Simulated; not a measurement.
Values are calculated unless marked as measured or tabulated.
Trend from Hf+ to Rn+: ionisation energy by Delta-SCF between NIST ground configurations, and size. Code: a radial shooting solver on a logarithmic mesh with Libxc functionals. Model: scalar-relativistic Kohn-Sham, BLYP, spin-unpolarised, spherical densities, finite nucleus; Fermi nuclear charge, rms radius of each element as measured or else 0.836 A^(1/3) + 0.57 fm.

species,configuration,configuration of the ion,IE (eV),NIST (eV),kind,-e(HOMO) (eV),r at 0.001 e/bohr^3 (bohr)
Hf+,[Xe] 4f14 5d1 6s2,[Xe] 4f14 5d2,15.797,14.61,theory,10.568 (5d),4.58
Ta+,[Xe] 4f14 5d3 6s1,[Xe] 4f14 5d3,15.048,16.2,semi-emp.,10.400 (5d),4.39
W+,[Xe] 4f14 5d4 6s1,[Xe] 4f14 5d4,15.746,16.4,semi-emp.,11.627 (5d),4.33
Re+,[Xe] 4f14 5d5 6s1,[Xe] 4f14 5d5,16.385,16.6,semi-emp.,12.676 (6s),4.25
Os+,[Xe] 4f14 5d6 6s1,[Xe] 4f14 5d6,16.978,17,semi-emp.,13.141 (6s),4.18
Ir+,[Xe] 4f14 5d7 6s1,[Xe] 4f14 5d7,17.537,17.0,semi-emp.,13.575 (6s),4.11
Pt+,[Xe] 4f14 5d9,[Xe] 4f14 5d8,19.878,18.6,exp.,14.229 (5d),3.87
Au+,[Xe] 4f14 5d10,[Xe] 4f14 5d9,21.113,20.20,exp.,15.247 (5d),3.80
Hg+,[Xe] 4f14 5d10 6s1,[Xe] 4f14 5d10,19.063,18.757,exp.,14.753 (6s),3.91
Tl+,[Hg],[Xe] 4f14 5d10 6s1,20.803,20.428,exp.,16.294 (6s),3.97
Pb+,[Hg] 6p1,[Hg],13.498,15.032,exp.,9.860 (6p),4.24
Bi+,[Hg] 6p2,[Hg] 6p1,15.225,16.703,exp.,11.378 (6p),4.36
Po+,[Hg] 6p3,[Hg] 6p2,16.911,19,semi-emp.,12.859 (6p),4.37
At+,[Hg] 6p4,[Hg] 6p3,18.573,17.88,semi-emp.,14.321 (6p),4.34
Rn+,[Hg] 6p5,[Hg] 6p4,20.220,19.0,theory,15.774 (6p),4.29

Reference values: NIST Atomic Spectra Database (exp. = measured, semi-emp. = semi-empirical, theory = theoretical value adopted there). Spin polarisation and multiplet splitting are left out, so open shells lie too high by an amount that depends on their filling. Spin-orbit splitting is averaged out at the scalar-relativistic level.

Beside tabulated values, note that spin-unpolarised runs miss the spin-polarisation part of the exchange energy of open shells, and scalar-relativistic runs lack spin-orbit coupling.

Cost: 30 timed runs behind this took 0.12 to 0.18 s of wall time each (median 0.15 s), on one thread (processor not recorded).
